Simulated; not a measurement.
## Reading a saddle point

A first-order saddle point of CH5BCl2, closed shell, PBE0-D4/def2-TZVP, with one imaginary mode of 1162i cm⁻¹:

```
9
angstrom
B -0.7932 0.0322 -0.1549
H -1.2456 -0.6503 0.8419
Cl -1.1942 -0.9062 -1.6332
Cl -1.4174 1.7038 0.0527
H -0.1692 -0.5245 0.7898
C 0.9371 0.0400 0.0621
H 1.3128 0.5909 0.9257
H 1.4419 -0.9205 -0.0516
H 1.1281 0.6347 -0.8322
```

Program: an electronic-structure code. Basis: def2-TZVPP and def2-QZVPP. Cores are frozen in the correlated methods. Extrapolation: Hartree–Fock as exp(−7.88 √X), correlation as X^−2.97.

Task: Which contacts change along the imaginary mode, and what lies on either side? (Judge from chemistry; the calculation decides.)

Result: By the calculation: The step is BHCl₂ ([Cl][BH][Cl]) + CH₄ → CH₃BCl₂ ([CH3][B]([Cl])[Cl]) + H₂, with the molecules in contact on both sides. Shortening one way: B1–C6, H2–H5; lengthening the same way: B1–H2, H5–C6.
| pair | one side (Å) | saddle (Å) | other side (Å) |
| --- | --- | --- | --- |
| B1–C6 | 3.59 | 1.74 | 1.55 |
| H2–H5 | 2.86 | 1.08 | 0.75 |
| B1–H2 | 1.19 | 1.29 | 3.16 |
| H5–C6 | 1.09 | 1.44 | 3.42 |

Task: Which side is lower, and how far does the saddle lie above each? (To be estimated.)

Result: By the calculation: The side with B1–H2, H5–C6 short is lower by 3.70 kcal/mol; the saddle lies 40.79 kcal/mol above it and 37.09 kcal/mol above the other (CCSD(T) at an estimated basis limit (MP2 extrapolated from triple and quadruple zeta, plus CCSD(T) − MP2 in triple zeta); electronic energies).

The T1 diagnostic stays at or below 0.011. The start structure is not quite a true minimum (one mode of 51i cm⁻¹). The end structure is not quite a true minimum (one mode of 74i cm⁻¹).

Labels in which every atom is bracketed show which atoms are joined, not bond orders.

For scale, one of the runs: CCSD(T)/def2-TZVPP, 216 basis functions, launched by `dft run in.yaml --threads 4 --pin off --events-out ev --progress --plain --max-ram 9574MiB`. Time: 42 s of wall clock on 4 CPU threads of a Oxide Virtual Turin-like; the host was shared. Peak host memory: 3.1 GiB.
